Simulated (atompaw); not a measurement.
# niobium PAW (atompaw): all-electron and pseudo phase curves

* Element: Nb
* Generator: atompaw 4.2.0.5
* Type: PAW
* Functional: PBEsol
* Relativity: scalar-relativistic
* Frozen core: [Kr]
* Valence charge: 5
* Reference configuration: 4d4 5s0 5p1
* Partial waves: 5s (bound, empty): rc 3.00 bohr; 5s channel at 0.9 Ry: rc 3.00 bohr; 5p (bound): rc 3.00 bohr; 5p channel at 1.4 Ry: rc 3.00 bohr; 4d (bound): rc 1.70 bohr; 4d channel at 4.65 Ry: rc 3.00 bohr
* Local potential: bessel scheme, radius 2.20 bohr
* Core correction: smooth core density matched at 2.50 bohr
* Augmentation charge: besselshape compensation charge, radius 2.65 bohr; PAW radius 3.00 bohr; waves and projectors: custom rrkj gramschmidtortho

The phase is arctan(r·u′/u) with u = r·R(r), unwrapped; energies in Ry, scanned from -2 to 5 Ry. A pole is an energy at which the radial function vanishes at the test radius. The pseudo phase is shifted by a multiple of π to meet the all-electron one at the reference energy, and phase errors are pseudo minus all-electron; the curves can meet again beyond the range given. Levels narrower than the energy grid can be missing from the lists of poles.

Problem. For each channel, where are the poles, and over which energies does the pseudopotential scatter like the atom?

Solution.

```json
{"channel": "s", "radius (bohr)": "3.02", "reference energy (Ry)": "-0.35", "poles, all-electron": "1.45", "poles, pseudo": "1.44, 2.80", "unbroken range about the reference energy with phases within 0.05 rad": "below 2.5", "phase error 1 Ry above the reference energy (rad)": "-0.000"}
{"channel": "p", "radius (bohr)": "3.02", "reference energy (Ry)": "-0.13", "poles, all-electron": "2.43", "poles, pseudo": "2.00, 2.74", "unbroken range about the reference energy with phases within 0.05 rad": "below 2.0", "phase error 1 Ry above the reference energy (rad)": "-0.003"}
{"channel": "d", "radius (bohr)": "3.02", "reference energy (Ry)": "-0.31", "poles, all-electron": "0.03, 4.31", "poles, pseudo": "0.02, 4.31", "unbroken range about the reference energy with phases within 0.05 rad": "below 1.4", "phase error 1 Ry above the reference energy (rad)": "-0.011"}
```

Phases in the d channel:

| E (Ry) | all-electron | pseudo |
| --- | --- | --- |
| -2.00 | 1.324 | 1.323 |
| -1.52 | 1.277 | 1.275 |
| -1.04 | 1.176 | 1.173 |
| -0.56 | 0.646 | 0.640 |
| -0.08 | -1.482 | -1.484 |
| 0.40 | -1.739 | -1.745 |
| 0.88 | -1.897 | -1.912 |
| 1.36 | -2.182 | -2.227 |
| 1.84 | -3.145 | -3.280 |
| 2.32 | -4.180 | -4.217 |
| 2.80 | -4.472 | -4.482 |
| 3.28 | -4.590 | -4.594 |
| 3.76 | -4.658 | -4.659 |
| 4.24 | -4.706 | -4.706 |
| 4.72 | -4.746 | -4.746 |

Cost: the atompaw run behind this took 6.4 s on one thread (processor not recorded).
